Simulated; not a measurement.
Consider the redistribution: `C[O][In]([F])[F]` + `O=C=NB(F)F` → `O=C=[N][In]([F])[F]` + `COB(F)F`.

Isolated molecules relaxed with PBE0-D4/def2-TZVP; ΔE leaves out vibrations. CCSD(T)/CBS is the MP2 limit (def2-TZVPP, def2-QZVPP) plus CCSD(T) − MP2 in def2-TZVPP, frozen cores. DFT in def2-TZVPP. HSE06 is defined as in plane-wave codes. def2 core potentials past Kr. For In outer-core shells are correlated without core-valence functions, which leaves a few kJ/mol of doubt a bond. One conformer a species, not always the lowest.

Question: Is it downhill or uphill in electronic energy at CCSD(T)/CBS, and by how much? (Best estimate.)

Answer: the program gave: Downhill: ΔE = -0.77 eV.

Question: What do these levels give: HSE06-D4, ωB97M-V, PBE-QIDH, CAM-B3LYP, RPA@PBE/def2-TZVPP, HF/def2-QZVPP? (An estimate is asked.)

Answer: the program gave: HSE06-D4 -0.72, ωB97M-V -0.76, PBE-QIDH -0.80, CAM-B3LYP -0.74, RPA@PBE/def2-TZVPP -0.76, HF/def2-QZVPP -0.95 eV.

Largest T1 diagnostic among the species: 0.018.

Leaving LDA and LC-ωPBE aside and taking each functional with its dispersion term where it has one, the values, not all of them listed here, spread over 0.24 eV, from BHLYP-D4 to BLYP-D4. LDA lies −0.06 eV from PBE without D4. In def2-TZVPP, CCSD(T) changes the Hartree–Fock value by +0.16 eV (the triples alone add +0.03 eV) and MP2 changes it by +0.17 eV.

Wall-clock times of runs on species here (6 to 8 atoms): BLYP-D4/def2-TZVPP single point (4 runs), 1.7 to 3 s each; CCSD(T)/def2-TZVPP single point (4 runs), 1.9 to 4.8 min each. They ran on 2 to 4 threads of Arm Neoverse V1 (where recorded). Some hosts were shared, and the program was a development build.
